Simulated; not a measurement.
Input for the program:
Input:
```yaml
crystal:
  periodic: [false, false, false]
  atoms:
    - {symbol: Cl, position_ang: [0.00000000, 0.00000000, 0.00000000]}
basis:
  gaussian:
    orbitals: 6-31G*
hamiltonian:
  xc: {name: SVWN5}
magnetization: {spin_polarized: true, initial_magnetization: 1}
```

Q: Predict the number of basis functions from the program with SVWN5/6-31G*.

A: 19

Q: What <S^2> does SVWN5/6-31G* give?

A: 0.751

Q: What total energy does SVWN5/6-31G* give?

A: -458.6184 Eh
